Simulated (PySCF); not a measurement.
A series of derivatives of O[SiH]1CN[SiH2]N1

Parent skeleton `[OH:1][SiH:2]1[CH2:3][NH:4][SiH2:5][NH:6]1`; one hydrogen on atom 5 is replaced by X. Hydrogens on one atom are averaged.

One conformer, no solvent model, non-relativistic Hamiltonian. Shieldings: GIAO PBE0/pcSseg-1; structure optimised with GFN2-xTB; PySCF 2.14.0 with density-fitted response routines.

Referencing at the same level of theory: H2O for ¹⁷O (σref 336.08); TMS for ²⁹Si (σref 349.16) and ¹³C (σref 186.93) and ¹H (σref 31.72); NH3 for ¹⁵N (σref 267.73).

(1) Give δ (ppm) for X = CHO, OCHO, COOCH3, NMe2, NHCOCH3, CH2CN, OH, NH2, NHCHO.

(2) Which position responds most, and to which substituents?

Answers

(1) 
```csv
X,SMILES,O1,Si2,C3,N4,Si5,N6,H(Si2),H(C3),H(Si5)
CHO,O=C[Si@@H]1NC[Si@H](O)N1,53.2,-16.8,32.5,12.6,-42.3,40.5,5.04,2.71,4.60
OCHO,O=CO[Si@@H]1NC[Si@@H](O)N1,54.4,-21.5,32.5,31.3,-31.0,48.0,5.03,2.63,5.58
COOCH3,COC(=O)[Si@@H]1NC[Si@H](O)N1,52.6,-18.1,32.1,18.5,-35.3,42.2,4.99,2.64,5.16
NMe2,CN(C)[Si@@H]1NC[Si@@H](O)N1,52.6,-19.4,33.4,25.0,-29.8,54.5,5.04,2.57,5.08
NHCOCH3,CC(=O)N[Si@@H]1NC[Si@H](O)N1,51.3,-18.5,31.3,27.4,-42.4,46.1,4.95,2.61,5.43
CH2CN,N#CC[Si@@H]1NC[Si@@H](O)N1,52.5,-19.1,33.0,19.3,-18.9,46.9,5.00,2.67,5.59
OH,O[Si@@H]1NC[Si@H](O)N1,56.3,-19.5,30.4,23.6,-35.4,60.8,5.40,2.75,5.31
NH2,N[Si@@H]1NC[Si@H](O)N1,55.3,-19.0,32.3,21.6,-30.5,61.9,4.92,2.57,5.07
NHCHO,O=CN[Si@@H]1NC[Si@@H](O)N1,54.1,-19.9,32.4,28.4,-37.9,44.1,4.99,2.65,5.65
```

(2) Si5: from -42.4 ppm with NHCOCH3 to -18.9 ppm with CH2CN.

Unscaled 17O shifts of doubly bonded oxygen tend to come out too high, by tens of ppm or more. Experimental scales use liquid or dissolved standards, which lie at an offset from isolated H2O (liquid H2O: subtract about 36 ppm) and NH3 (liquid NH3: subtract about 20 ppm).

Timing: 9 timed runs behind this (PBE0/pcSseg-1 NMR shielding; inputs of 15 to 22 atoms) took 27 s to 1.9 min of wall time each (median 71 s), on one thread of Arm Neoverse N1 or Arm Neoverse V1. The hosts were shared with other jobs, which can slow a run.
